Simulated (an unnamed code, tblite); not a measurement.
Removing and adding an electron: MnCl tetracyanoporphyrin (C₂₄H₈ClMnN₈). The state is a quintet with charge 0. Geometry: r2SCAN-D4/def2-SVP. The unnamed code, gas phase; energy differences of separate SCF runs; the oxidised species was run as a sextet alone; the reduced species was run as a quartet alone.

```xyz
42

N     0.7922    0.3579    5.9667
C     0.6403    0.2777    4.8136
C     0.4544    0.1725    3.4017
C    -0.8583    0.0243    2.9286
C    -2.0166   -0.0356    3.7805
C    -3.0957   -0.1790    2.9572
C    -2.5827   -0.2050    1.6128
N    -1.2152   -0.0931    1.6088
C    -3.3870   -0.3387    0.4707
C    -4.7978   -0.4448    0.6643
N    -5.9490   -0.5367    0.8232
C    -2.9076   -0.3758   -0.8476
C    -3.7509   -0.5239   -2.0044
C    -2.9240   -0.5121   -3.0902
C    -1.5862   -0.3569   -2.5827
N    -1.5878   -0.2880   -1.2124
C    -0.4433   -0.2966   -3.3946
C    -0.6306   -0.3859   -4.8075
N    -0.7831   -0.4643   -5.9605
C     0.8700   -0.1555   -2.9210
C     2.0292   -0.1057   -3.7725
C     3.1084    0.0372   -2.9491
C     2.5945    0.0731   -1.6053
N     1.2287   -0.0582   -1.6002
C     3.3982    0.2134   -0.4636
C     4.8076    0.3350   -0.6582
N     5.9588    0.4284   -0.8163
C     2.9195    0.2430    0.8551
C     3.7638    0.3798    2.0126
C     2.9369    0.3685    3.0984
C     1.5981    0.2248    2.5903
N     1.6014    0.1365    1.2210
H    -1.9909    0.0246    4.8678
H    -4.1492   -0.2622    3.2209
H    -4.8350   -0.6241   -1.9731
H    -3.1810   -0.6005   -4.1450
H     2.0042   -0.1740   -4.8593
H     4.1627    0.1118   -3.2123
H     4.8488    0.4706    1.9818
H     3.1948    0.4480    4.1536
Mn   -0.0194    0.2171   -0.0124
Cl   -0.2212    2.4723   -0.1412
```

The xTB rows come from tblite. HSE06 is defined as in plane-wave codes, on full-range PBE exchange. Single mean-field runs in def2-SVP are fitted with def2-universal-jkfit. HOMO above LUMO, or a gap near zero within one spin, warns that the state may not be the lowest or that an electron is smeared out.

```tsv
level	−HOMO (eV)	vertical IE (eV)	−LUMO (eV)	vertical EA (eV)	HOMO–LUMO gap (eV)	IE − EA (eV)	remarks
GFN1-xTB	–	13.50	–	9.78	–	3.72	–
GFN2-xTB	–	13.17	–	8.88	–	4.29	–
r2SCAN-D4/def2-SVP	6.75	8.37	4.82	–	1.93	–	gap within one spin near zero (+1 sextet), lower spin may lie lower (+1 sextet)
B97M-V/def2-SVP	6.71	8.30	4.74	–	1.97	–	gap within one spin near zero (+1 sextet), lower spin may lie lower (+1 sextet)
PBE0-D4/def2-SVP	7.25	8.38	4.32	–	2.93	–	–
HSE06-D4/def2-SVP	6.93	8.38	4.63	–	2.30	–	–
```

Run but left out: PBE-D4/def2-SVP, BLYP-D4/def2-SVP (charge +1 sextet: an occupied level 0.00 to 0.01 eV above an empty one); PBE-D4/def2-SVP, BLYP-D4/def2-SVP, r2SCAN-D4/def2-SVP, B97M-V/def2-SVP, PBE0-D4/def2-SVP, HSE06-D4/def2-SVP (charge -1 quartet: ⟨S²⟩ 4.60 to 4.79, where a pure state has 3.75). At PBE0-D4/def2-SVP the highest occupied level of the quintet has α spin (-6.95 eV), and emptying it gives a quartet, which wasn't run; the ionisation energy to the sextet shown is then probably not the lowest one.  HOMO and LUMO are the levels of the spin that leaves or enters (xTB has no such levels and no spin-polarisation term). Other spin states of the ions may lie lower, which would lower the ionisation energy or raise the affinity. Raw xTB energy differences between charge states are shifted by several eV; the methods need an empirical correction for them.

Cost: timed runs behind this (inputs of 42 atoms), on AMD EPYC 7R13, plus one NVIDIA H100 GPU. Among them: PBE0-D4/def2-SVP single point in the unnamed code (2 runs), 11 to 21 s each on one NVIDIA H100 GPU, with 2 threads; B97M-V/def2-SVP single point in the unnamed code (2 runs), 12 to 26 s each on one NVIDIA H100 GPU, with 2 threads; r2SCAN-D4/def2-SVP single point in the unnamed code (2 runs), 12 to 37 s each on one NVIDIA H100 GPU, with 2 threads. The hosts and some GPUs were shared with other jobs. The unnamed code was a development build.
